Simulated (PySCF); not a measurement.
C8H7PS.
SMILES with atom numbers: `[CH:1]#[C:2][c:3]1[p:4][cH:5][c:6]([CH:7]2[CH2:8][CH2:9]2)[s:10]1`

NICS = −σ at a ghost point: NICS(0) at the centroid of the ring atoms, NICS(1) 1 Å to either side along the normal of their mean plane, zz for the tensor component along that normal. Level: GIAO PBE0/pcSseg-1 (PySCF, non-relativistic, gas phase) on the GFN2-xTB geometry, one conformer.

Ring bond lengths (Å), with Mayer bond orders in brackets: C3–P4 1.725 (1.37), P4–C5 1.760 (1.15), C5–C6 1.360 (1.59), C6–S10 1.730 (1.15), S10–C3 1.740 (1.14); C7–C8 1.508 (0.93), C8–C9 1.491 (0.97), C9–C7 1.508 (0.93).

Problem. What do the NICS probes read (ppm)?

Solution. 
| ring | type | NICS(0) | NICS(1), two faces | NICS(1)zz, two faces | rms pucker (Å) | centre to ring atoms, mean (Å) |
| --- | --- | --- | --- | --- | --- | --- |
| C3–P4–C5–C6–S10 | 5-membered ring with P and S; formal bonds all aromatic | -10.6 | -10.4 / -10.4 | -21.0 / -21.0 | 0.00 | 1.41 |
| C7–C8–C9 | 3-membered carbocycle; formal bonds all single | -42.3 | -8.1 / -6.8 | -23.7 / -22.5 | 0.00 | 0.87 |

Problem. What do they say, and how far can they be read as aromaticity?

Solution. 
- C3–P4–C5–C6–S10: mean NICS(1)zz -21.0 ppm, shielded.
- C7–C8–C9: mean NICS(1)zz -23.1 ppm, shielded. C7, C8, C9 have four or more neighbours, and the NICS criterion for π rings isn't applied. NICS(0) lies 35 ppm below the mean NICS(1).

Problem. And the bond-length index? HOMA takes Krygowski's 1993 parameters.

Solution. 
- C3–P4–C5–C6–S10: HOMA 0.72; the largest term is that of P4–C5, α(R − Ropt)² = 0.45.

Problem. At the first NICS(1) probe listed for ring C3–P4–C5–C6–S10, 1 Å off the ring, what do the in-plane components average?

Solution. The isotropic value is a third of the trace: (3 × -10.4 − (-21.0))/2 = -5.1 ppm.

Problem. Give the inner angles of the rings and the Hirshfeld charges of the ring atoms.

Solution. 
- C3–P4–C5–C6–S10: C3 117.3° (-0.088 e), P4 92.9° (+0.086 e), C5 119.0° (-0.138 e), C6 115.6° (-0.009 e), S10 95.2° (+0.134 e); sum 540.0° against 540° for a flat convex ring.
- C7–C8–C9: C7 59.3° (-0.046 e), C8 60.4° (-0.080 e), C9 60.4° (-0.080 e); sum 180.0° against 180° for a flat convex ring.

Problem. What are the shieldings of the ring atoms and their hydrogens in the same run (means over atoms taken as equivalent)?

Solution. 
```
       atoms                  environment  σ isotropic (ppm)  principal values of the symmetric part, first atom (ppm)
          C3  substituted aromatic carbon               22.3                                       -112.5, 47.7, 131.5
          P4     phosphorus bonded to 2 C               33.5                                       -304.9, 72.7, 332.6
          C5           aromatic CH carbon               48.8                                        -46.8, 42.5, 150.6
          C6  substituted aromatic carbon               13.9                                        -55.6, -7.8, 105.2
          C7         benzylic-type carbon              171.8                                       133.4, 163.0, 218.9
     C8 (×2)   three-membered-ring carbon              169.4                                       133.4, 172.6, 202.2
         S10        thiophene-type sulfur              122.9                                       -45.4, 167.4, 246.7
     H on C5            aromatic hydrogen              24.62                                          21.3, 22.6, 30.0
     H on C7             methine hydrogen              29.62                                          20.4, 30.2, 38.3
H on C8 (×2)           methylene hydrogen              30.81                                          25.0, 29.5, 37.9
H on C8 (×2)           methylene hydrogen              30.49                                          24.6, 26.3, 40.6
```

Cost: about 2 min of CPU time on one thread; the machine was shared, so the figure is rough. This is the whole shielding run at PBE0/pcSseg-1, SCF included.

The values belong to the conformer `[CH:1]#[C:2][c:3]1[p:4][cH:5][c:6]([CH:7]2[CH2:8][CH2:9]2)[s:10]1`: C5–C6–C7–C8 35°.
